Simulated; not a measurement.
Dimer: AsH3 (SMILES [AsH3]) (first 4 atoms) with H4OSi (SMILES O[SiH3]); geometry from B3LYP-D3(BJ)/def2-TZVP, rigid monomers moved along the line of their centres of mass till As1···H7 is 2.37 Å.
(charge 0, multiplicity 1):
| atom | x (Å) | y (Å) | z (Å) |
|---|---|---|---|
| As | -0.3709 | -0.1267 | -0.2445 |
| H | -1.8275 | -0.1872 | -0.6745 |
| H | 0.1498 | -0.5095 | -1.6204 |
| H | -0.2570 | 1.3649 | -0.5151 |
| O | 0.6779 | -1.3069 | 2.6630 |
| Si | 0.5550 | -0.0482 | 3.7197 |
| H | 0.4190 | -1.1388 | 1.7475 |
| H | 1.4400 | 1.0832 | 3.3410 |
| H | 0.9601 | -0.5717 | 5.0399 |
| H | -0.8332 | 0.4757 | 3.7960 |

Interaction energies are E(AB) − E(A) − E(B) at the monomers' geometry in the complex; basis-set methods are counterpoise corrected.

Correlated levels freeze the cores. Filled d and f shells under p-block atoms count as core. CBS: X⁻³ extrapolation of the correlation energy, Hartree–Fock from the larger set.

Run with Gaussian orbitals. Each number belongs to the level named beside it.

Q: Predict the interaction energy from MP2/def2-SVPD.

A: -1.3 kcal/mol

Q: What interaction energy does B3LYP/def2-TZVPPD give?

A: -0.7 kcal/mol

Q: Predict the interaction energy from MP2/CBS(def2-SVPD, def2-TZVPPD) + ΔCCSD(T)/def2-SVPD.

A: -1.8 kcal/mol
